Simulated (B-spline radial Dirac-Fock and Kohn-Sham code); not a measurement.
# Magnetic form factor of the 5f shell of Cf²⁺

System: Cf²⁺ in the configuration [Rn] 5f10.

The run's input, task.json:

```json
{"items": [{
  "Z": 98,
  "q": 2,
  "cfg": [[1, 0, 2], [2, 0, 2], [2, 1, 6], [3, 0, 2], [3, 1, 6], [3, 2, 10], [4, 0, 2], [4, 1, 6], [4, 2, 10], [4, 3, 14], [5, 0, 2], [5, 1, 6], [5, 2, 10], [5, 3, 10], [6, 0, 2], [6, 1, 6]],
  "A": 251,
  "rrms": 5.8435,
  "do": ["scatter"],
  "s": [0.0, 0.05, 0.1, 0.15, 0.2, 0.25, 0.3, 0.35, 0.4, 0.45, 0.5, 0.6, 0.7, 0.8, 0.9, 1.0, 1.1, 1.2, 1.4, 1.6, 1.8, 2.0, 2.5, 3.0, 3.5, 4.0, 5.0, 6.0],
  "pz": [0, 0.1, 0.2, 0.3, 0.4, 0.5, 0.6, 0.8, 1.0, 1.2, 1.4, 1.6, 1.8, 2.0, 2.5, 3.0, 4.0, 5.0, 7.0, 10.0, 15.0, 20.0, 30.0, 40.0, 60.0, 100.0],
  "hv_scatter": [1000, 5000, 8047.8, 20000, 50000, 100000, 500000, 1000000]
}]}
```

Command: `python xray_run.py task.json out`

Calculated with a radial B-spline solver, using Dirac-Fock densities. ⟨j_K⟩ is the integral of the 5f radial density with the spherical Bessel function j_K(4πsr), s = sin θ/λ.

Hund's rules give S = 2, L = 6, J = 8 for 5f10, so g = 1.250, and the dipole approximation is F = ⟨j0⟩ + C₂⟨j2⟩ with C₂ = (2 − g)/g = 0.600.

| s (Å⁻¹) | ⟨j0⟩ | ⟨j2⟩ | ⟨j4⟩ | ⟨j6⟩ | F (dipole) |
| --- | --- | --- | --- | --- | --- |
| 0 | 1.0000 | 0.0000 | 0.0000 | 0.0000 | 1.0000 |
| 0.05 | 0.9699 | 0.0119 | 0.0001 | 0.0000 | 0.9771 |
| 0.1 | 0.8864 | 0.0439 | 0.0011 | 0.0000 | 0.9127 |
| 0.15 | 0.7664 | 0.0868 | 0.0047 | 0.0002 | 0.8184 |
| 0.2 | 0.6299 | 0.1303 | 0.0119 | 0.0009 | 0.7080 |
| 0.25 | 0.4936 | 0.1669 | 0.0228 | 0.0026 | 0.5938 |
| 0.3 | 0.3691 | 0.1928 | 0.0362 | 0.0055 | 0.4848 |
| 0.35 | 0.2623 | 0.2068 | 0.0507 | 0.0097 | 0.3864 |
| 0.4 | 0.1754 | 0.2100 | 0.0649 | 0.0149 | 0.3014 |
| 0.45 | 0.1078 | 0.2042 | 0.0776 | 0.0210 | 0.2303 |
| 0.5 | 0.0576 | 0.1916 | 0.0883 | 0.0275 | 0.1726 |
| 0.6 | -0.0007 | 0.1544 | 0.1018 | 0.0406 | 0.0920 |
| 0.7 | -0.0205 | 0.1124 | 0.1049 | 0.0518 | 0.0469 |
| 0.8 | -0.0194 | 0.0740 | 0.0995 | 0.0598 | 0.0250 |
| 0.9 | -0.0093 | 0.0433 | 0.0883 | 0.0641 | 0.0167 |
| 1 | 0.0027 | 0.0212 | 0.0741 | 0.0649 | 0.0155 |
| 1.1 | 0.0130 | 0.0071 | 0.0591 | 0.0627 | 0.0172 |
| 1.2 | 0.0201 | -0.0008 | 0.0448 | 0.0581 | 0.0196 |
| 1.4 | 0.0249 | -0.0040 | 0.0217 | 0.0452 | 0.0225 |
| 1.6 | 0.0214 | 0.0004 | 0.0074 | 0.0312 | 0.0216 |

Radial moments of the shell: ⟨r²⟩ = 1.666, ⟨r⁴⟩ = 6.083, ⟨r⁶⟩ = 45.12 in powers of bohr.
